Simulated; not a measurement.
Ideal-gas functions of orthosilicic acid (`O[Si](O)(O)O`) at 800 K and 1 bar, from a frequency run at PBE0-D4/def2-TZVP.

Molar mass 96.11 g/mol, point group S4 (symmetry number 2), electronic degeneracy 1, moments of inertia 122.077, 122.081, 136.443 u Å². Harmonic wavenumbers (cm⁻¹, unscaled): 193, 198, 278, 278, 294, 354, 368, 368, 403, 780, 836, 840, 843, 843, 953, 1013, 1013, 3928, 3928, 3929, 3932.

Use S(trans) = R[1.5 ln M + 2.5 ln T − 1.1517]; rotational temperatures θ = 24.2544 K / I; S(rot) = R[ln(√π/σ · √(T³/θAθBθC)) + 1.5]; for each mode x = 1.438777 ν̃/T, S = R[x/(eˣ − 1) − ln(1 − e⁻ˣ)] and H = RT x/(eˣ − 1); 1 cm⁻¹ = 0.0119627 kJ/mol; R = 8.31446 J/(mol·K).

Problem. By hand: the entropy, in J/(mol·K).

Solution. Translation 186.3. Rotation: θ = 0.1987, 0.1987, 0.1778 K, giving 115.5. Vibration, mode by mode: 17.15, 16.94, 14.16, 14.16, 13.71, 12.21, 11.90, 11.90, 11.17, 6.15, 5.67, 5.63, 5.61, 5.61, 4.78, 4.39, 4.39, 0.06, 0.06, 0.06, 0.06, in all 165.8. Electronic 0.0. Sum 467.6 J/(mol·K).

Problem. By hand: H − E and G − E in kJ/mol, counted from the electronic energy.

Solution. Zero-point energy ½ × 25572 × 0.0119627 = 153.0; thermal vibration 66.8; translation, rotation and pV give 4 RT = 26.6. H − E = 246.4 kJ/mol, and G − E = 246.4 − 800 × 467.6/1000 = -127.7 kJ/mol.

Vibration gives 35 % of the entropy. The sum counts one conformer and one mirror image; others add a mixing term.

Wall-clock times of runs on this molecule (9 atoms): PBE0-D4/def2-TZVP relaxation, 44 s; PBE0-D4/def2-TZVP vibrational analysis, 4.1 min. They ran on 2 threads (processor not recorded). The program was a development build.
